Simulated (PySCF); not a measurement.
**Assignment exercise: C7H8FPS**

Atom-mapped SMILES (the numbers label the heavy atoms): `[CH2:1]=[CH:2][C:3]1=[C:4]([CH3:5])[CH:6]=[C:7]([F:8])[P@H:9]1=[S:10]`. Each H is labelled by its parent atom. Ha(C1) is cis to C3; Hb(C1) is trans to C3.

[PySCF: PBE0-D3(BJ)/def2-SVP geometry; PBE0/pcSseg-1 with gauge-including orbitals; isolated molecule; no relativistic terms; one conformer; one averaged value for each set of equivalent atoms]

Scale: 13C (184.41 ppm), 1H (31.27 ppm) vs TMS (reference shieldings calculated alike).

Q: Assign these signals to the numbered atoms. 13C{1H} NMR (computed): δ 174.1, 147.7, 133.7, 129.7, 126.7, 123.1, 17.2.

A: 
174.1 → C7, fully substituted alkene carbon
147.7 → C4, fully substituted alkene carbon: as expected for a trigonal carbon in a double bond
133.7 → C2, alkene CH: the olefinic region
129.7 → C3, fully substituted alkene carbon: as expected for a trigonal carbon in a double bond
126.7 → C1, terminal =CH2 carbon: as expected for a trigonal carbon in a double bond
123.1 → C6, alkene CH: the olefinic region
17.2 → C5, allylic methyl carbon: aliphatic region, no heteroatom directly attached

Q: Assign these signals to the numbered atoms. 1H NMR (300 MHz, computed): δ 7.68 (m, 1H), 6.62 (m, 1H), 6.60 (m, 1H), 5.89 (m, 1H), 5.55 (m, 1H), 1.97 (s, 3H).

A: 
7.68 → H(P9), hydrogen on a phosphorus bonded to 2 C, S, in a 5-membered ring
6.62 → H(C2), hydrogen on an alkene CH: attached to an sp2 carbon and in the plane of the double bond
6.60 → Ha(C1), hydrogen on a terminal =CH2 carbon: olefinic region
5.89 → H(C6), hydrogen on an alkene CH: a vinylic proton, deshielded by the sp2 carbon and the C=C anisotropy
5.55 → Hb(C1), hydrogen on a terminal =CH2 carbon: a vinylic proton, deshielded by the sp2 carbon and the C=C anisotropy
1.97 → H(C5), hydrogen on an allylic methyl carbon: allylic position

H(C2) and Ha(C1) lie closer than the usual error of such a calculation, so a measured spectrum could show them in the other order.

Splittings by 19F and 31P in the carbon and heteronuclear signals aren't shown, as no couplings were computed. Shifts are as computed. Against solution values, carbons near 30 ppm lie about +2 ppm off and those near 130 ppm about +5 ppm (rms about the fit 1.9 ppm; single classes can miss by 10 ppm). Of 1328 compounds with measured shifts, 309 miss one by over three times the rms of a fit or turn the order of signals round; such compounds aren't used in these exercises. Signals without a measured value on file couldn't be tested in this way; 1H shifts scatter by 0.2 ppm about their fit, and single ones miss by 0.5 ppm. Multiplicities follow the n + 1 count of equivalent neighbours, as no J values were calculated; m marks all less simple cases, F and P coupling included.

Timing: the PBE0/pcSseg-1 NMR shielding run behind this (18 atoms in its input) took 50 s on one thread of Intel Xeon Platinum 8488C, with a peak memory of 1.1 GiB. The host was shared with other jobs, which can slow a run.
